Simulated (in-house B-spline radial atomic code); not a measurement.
Sg IV (Sg3+): [Xe] 4f14 5d10 5f14 6s1 6p6 6d3 7s1 (with a hole in an inner shell)

All numbers are computed (Dirac-Kohn-Sham B3LYP, spherical fractional occupations; Fermi nucleus of rms radius 5.96664 fm) with an all-electron radial atomic-structure program (B-spline basis), not measured.

Screening seen three ways: the hydrogenic charge with the same mean radius, Z_r = [3n² - l(l+1)]/(2<r>), the one with the same energy, Z_e = n√(-2ε), and Slater's rules. Values are occupation-weighted means over j. An effective charge above Z reflects the relativistic contraction of the inner shells.

| shell | electrons | ε (eV) | <r> (bohr) | Z_r | Z_e | Slater |
| --- | --- | --- | --- | --- | --- | --- |
| 1s | 2 | -165350 | 0.01088 | 137.87 | 110.24 | 105.70 |
| 2s | 2 | -32791 | 0.0447 | 134.23 | 98.19 | 101.85 |
| 2p | 6 | -26529 | 0.04346 | 115.05 | 88.31 | 101.85 |
| 3s | 2 | -8686.4 | 0.1176 | 114.82 | 75.80 | 94.75 |
| 3p | 6 | -6965.1 | 0.1239 | 100.87 | 67.88 | 94.75 |
| 3d | 10 | -5418 | 0.1159 | 90.57 | 59.87 | 84.85 |
| 4s | 2 | -2431.6 | 0.2528 | 94.93 | 53.47 | 78.25 |
| 4p | 6 | -1861.7 | 0.276 | 83.33 | 46.79 | 78.25 |
| 4d | 10 | -1293 | 0.2887 | 72.75 | 38.99 | 66.85 |
| 4f | 14 | -798.16 | 0.2767 | 65.06 | 30.64 | 55.45 |
| 5s | 2 | -620.19 | 0.5073 | 73.92 | 33.76 | 48.35 |
| 5p | 6 | -430.56 | 0.5741 | 63.58 | 28.13 | 48.35 |
| 5d | 10 | -233.29 | 0.6629 | 52.04 | 20.70 | 34.85 |
| 6s | 1 | -125.27 | 1.079 | 50.07 | 18.21 | 16.70 |
| 6p | 6 | -77.992 | 1.324 | 40.04 | 14.37 | 16.70 |
| 5f | 14 | -66.558 | 0.8524 | 36.95 | 11.06 | 23.45 |
| 6d | 3 | -31.746 | 1.916 | 26.62 | 9.16 | 6.30 |
| 7s | 1 | -31.611 | 2.512 | 29.25 | 10.67 | 5.50 |

The least bound orbital is 6d5/2 at -30.94 eV, while the most diffuse is 7s1/2 (<r> = 2.512 bohr against 1.955 bohr): energy order and size order differ. The part-filled 6s shell lies below the filled 5f shell in orbital energy.

Spin-orbit splittings of the orbital energies (j = l + 1/2 above j = l - 1/2 when positive): 2p 7973 eV, 3p 1906 eV, 3d 347.1 eV, 4p 531.9 eV, 4d 90.76 eV, 4f 25.98 eV, 5p 144.9 eV, 5d 21.2 eV, 6p 26.8 eV, 5f 3.819 eV, 6d 2.021 eV.

For the 1s electron the small component carries 17.9 % of the norm, the zero-frequency Breit interaction raises the level by 852.8 eV, self-energy by 644.3 eV, and vacuum polarisation lowers it by 203.2 eV.

Caution: exact exchange at fractional occupations of open shells leaves self-interaction of up to several eV.

Run time: the calculation behind this needed 2 s (wall time) on one thread (processor not recorded).
